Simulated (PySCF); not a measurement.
**Core-level binding energies of Cu(CNMe)Br**

Cu(CNMe)Br, C₂H₃BrCuN (singlet state).
Geometry (PBE0-D3(BJ)/def2-SVP, Å), atoms numbered from 1 in this order:
```xyz
8
C2H3BrCuN angstrom
Cu     0.0140    0.0977   -2.6752
C      0.0156    0.0174   -0.8451
N      0.0207   -0.0289    0.3193
C      0.0197   -0.0846    1.7242
H      0.2982    0.8955    2.1373
H      0.7426   -0.8380    2.0689
H     -0.9823   -0.3561    2.0865
Br     0.0097    0.2115   -4.8995
```

Theory: delta-SCF UKS SCAN, pcX-2 on the ionised atom (unc-x2c-TZVPall on a metal), pcseg-1 elsewhere, spin-free X2C in PySCF 2.14.0. These are vertical core ionisation energies against the vacuum level, from separate self-consistent calculations with and without the core hole.

**Question.** Give the core binding energies atom by atom.

**Answer.** 
| atom(s) | environment | level | binding energy (eV) | 2p1/2 (eV) | above the level's lowest (eV) | count |
| --- | --- | --- | --- | --- | --- | --- |
| Cu1 | copper bonded to Br and C | Cu 2p3/2 | 938.46 | 959.11 | 0.00 | 1 |
| C2 | carbon bonded to Cu and N | C 1s | 292.72 | – | 0.00 | 1 |
| N3 | nitrogen bonded to 2 C | N 1s | 406.85 | – | 0.00 | 1 |
| C4 | carbon bonded to N and 3 H | C 1s | 293.90 | – | +1.18 | 1 |

Lowest listed C 1s: C2, bonded to N and Cu. Highest, 1.18 eV above it: C4, bonded to N and 3 H.

**Question.** What is the longest wavelength that can ionise Cu 2p3/2 of Cu1 vertically?

**Answer.** λ = hc/E = 12398.42 eV Å / 938.46 eV = 13.211 Å.

Spin contamination (⟨S²⟩ against 0.75 for a pure doublet) is marked for C 1s of C2 (0.94), which makes this value less certain. Spin–orbit coupling isn't in the SCF: each 2p doublet comes from a relaxed spin-free hole plus a matrix of the shell (mean-field spin–orbit coupling and the ground-state 2p splitting), with 2p3/2 averaged over its two sublevels. 2p1/2 minus 2p3/2 (ligand field included): Cu 20.65 eV. Satellites of the metal's 2p lines aren't described. No level of bromine is listed. Isolated species at its PBE0-D3(BJ)/def2-SVP geometry, gas phase. Metal 2p energies of this one-determinant scheme are less reliable than its 1s energies.

On one thread of an Intel Xeon Platinum 8488C (shared host), this took 26 s and 0.57 GiB of memory at its peak.
